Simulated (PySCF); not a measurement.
Ga(H)(F)2(HOMe) (CH5F2GaO), SMILES CO.[F][GaH][F] (of its parts, which are bonded in the computed structure), neutral, multiplicity 1.

Coordinates come from a PBE0-D3(BJ)/def2-SVP optimisation. The structure was generated by enumeration; whether it is a known compound was not checked.

Two levels are set side by side: TDDFT-PBE/def2-SVPD (PySCF) and TDDFT-M06-2X/def2-SVPD (PySCF). Vertical, same geometry. The lowest singlet is HOMO→LUMO 87 % with PBE and HOMO→LUMO+1 45 %, HOMO−1→LUMO 35 % with the other functional; states are paired by order. Differences are taken from unrounded values.

| quantity | TDDFT-M06-2X | TDDFT-PBE | TDDFT-PBE minus TDDFT-M06-2X |
|---|---|---|---|
| lowest singlet excitation (eV) | 8.61 | 7.11 | -1.49 |
| lowest triplet excitation (TDA) (eV) | 7.75 | 6.66 | -1.08 |

A lower first singlet is the usual sign of a functional without exact exchange. Differences between two approximate levels are no errors against the true value.

Rough cost on one machine, each run with all the roots and properties that it gave: TDDFT-M06-2X against TDDFT-PBE about 20 times.
